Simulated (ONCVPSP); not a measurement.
## PBE ONCV dataset for Bi (Z = 83), scalar-relativistic all-electron reference.

Bi, optimised norm-conserving Vanderbilt (ONCV), made with ONCVPSP 4.0.1 (PBE, scalar-relativistic). Core [Xe] 4f14, reference 5d10 6s2 (charge +3). Waves: 6s: rc 1.55 bohr, ncon 4, nbas 9, qcut 3.3 1/bohr, 2 projectors, debl 2.1 Ha; p scattering state at 0.32 Ha: rc 1.70 bohr, ncon 4, nbas 7, qcut 5.7 1/bohr, 2 projectors, debl 1.6 Ha; 5d: rc 1.45 bohr, ncon 3, nbas 7, qcut 11.1 1/bohr, 3 projectors, debl 2.7 Ha; f scattering state at 0.21 Ha: rc 1.20 bohr, ncon 4, nbas 7, qcut 10.1 1/bohr, local. Local part: the f channel. Core correction: none.

Q: Does this generation succeed?

A: No. ONCVPSP 4.0.1 stopped with "optimize: ERROR ps0norm > uunorm, code will stop": the continuity conditions at rc already need more norm inside rc than the all-electron wave has, so norm conservation cannot be met. It happened in the s channel.

Cost: the ONCVPSP run behind this lasted 0.38 s of wall time on one thread (processor not recorded).
